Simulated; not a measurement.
Results at the PBE0-D4/def2-TZVP geometry: HOMO–LUMO gap (B3LYP/def2-TZVPP) 5.68 eV; HOMO–LUMO gap (ωB97M-V/def2-TZVPP) 9.85 eV; HOMO energy (ωB97M-V/def2-TZVPP) -8.48 eV.

Each molecule was computed in one conformer, which needn't be the lowest.

Question: Which molecule gave them?
A. `C[C@@]12[C@H]3[C@H]4[C@H]5[C@@H]1[Ti]45321678([CH3])([F])[C@@H]2[C@H]1[C@H]6[C@@]7(C)[C@@H]28`
B. `[F][Hf]1234([F])([Cl])[C@H]5[C@@H]1[C@@H]2[C@@H]3[C@H]54`
C. `CC[C@@]12[C@H]3[C@H]4[C@H]5[C@@H]1[Hf]4532([NH2])([O]C)[O]C`
D. `C[N](C)[Hf]1234([OH])([Cl])[C@@H]5[C@H]1[C@H]2[C@@]3(C)[C@@H]54`

Answer: D. The others give `[F][Hf]1234([F])([Cl])[C@H]5[C@@H]1[C@@H]2[C@@H]3[C@H]54`: 6.42, 11.04, -10.01; `C[C@@]12[C@H]3[C@H]4[C@H]5[C@@H]1[Ti]45321678([CH3])([F])[C@@H]2[C@H]1[C@H]6[C@@]7(C)[C@@H]28`: 4.62, 9.30, -8.44; `CC[C@@]12[C@H]3[C@H]4[C@H]5[C@@H]1[Hf]4532([NH2])([O]C)[O]C`: 6.36, 10.16, -8.72.

B3LYP here is the variant with VWN-RPA as its local correlation; programs differ in this.

Wall-clock time of a run on species here: PBE0-D4/def2-TZVP vibrational analysis, 4.8 min. It ran on one NVIDIA H100 GPU, with 2 threads of AMD EPYC 7R13. Shared host and GPU; development build.
